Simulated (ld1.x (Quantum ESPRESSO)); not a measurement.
Cutoff test, W (Z = 74), PAW

```
Element                 : tungsten
Generator               : ld1.x (Quantum ESPRESSO) 7.5
Type                    : PAW
Functional              : LDA (PZ)
Relativity              : scalar-relativistic
Frozen core             : [Xe] 4f14
Valence charge          : 6
Reference configuration : 5d4 6s1 6p1
Partial waves           : 6s (bound): rcut 2.25, rcutus 2.55 bohr; 6s channel at 0.1 Ry: rcut 2.25, rcutus 2.55 bohr; 6p (bound): rcut 3.35, rcutus 3.80 bohr; 6p channel at 0.4 Ry: rcut 3.35, rcutus 3.80 bohr; 5d (bound): rcut 1.20, rcutus 1.55 bohr; 5d channel at 0.2 Ry: rcut 1.20, rcutus 1.55 bohr
Local potential         : all-electron potential smoothed inside 2.50 bohr (lloc = -1)
Core correction         : Bessel-smoothed model core inside 1.45 bohr
Augmentation charge     : PSQ, inside the norm-conserving radii
```

The pseudo-atom Hamiltonian at the reference potential is diagonalised in spherical Bessel functions j_l(qr) that vanish at 20 bohr, with q² up to the cutoff. All-electron valence levels (Ry): 6s -0.5128, 6p -0.1658, 5d -0.4486.

Q: How do the lowest levels (Ry) of each channel move with the cutoff, and are there ghosts?

A:

```csv
cutoff (Ry),s #1,p #1,p #2,d #1,f #1,Σ f·Δε (mRy)
8,-0.5126,-0.1658,0.0249,-0.1425,0.0912,1224.9
10,-0.5126,-0.1658,0.0249,-0.1996,0.0912,996.6
15,-0.5127,-0.1658,0.0249,-0.3081,0.0912,562.5
18,-0.5128,-0.1658,0.0249,-0.3708,0.0912,311.5
21,-0.5128,-0.1658,0.0249,-0.4007,0.0912,191.9
30,-0.5128,-0.1658,0.0249,-0.4388,0.0912,39.5
35,-0.5128,-0.1658,0.0249,-0.4459,0.0912,11.2
40,-0.5128,-0.1658,0.0249,-0.4481,0.0912,2.5
45,-0.5128,-0.1658,0.0249,-0.4484,0.0912,1.1
55,-0.5128,-0.1658,0.0249,-0.4485,0.0912,0.8
60,-0.5128,-0.1658,0.0249,-0.4485,0.0912,0.6
400,-0.5128,-0.1658,0.0249,-0.4487,0.0912,0.0
```

Result: no extra level below or beside the all-electron valence levels (s, p, d, f tested); 10 mRy is reached at 40 Ry and 1 mRy at 50 Ry.

The run behind this took 3.2 s on one thread (processor not recorded).
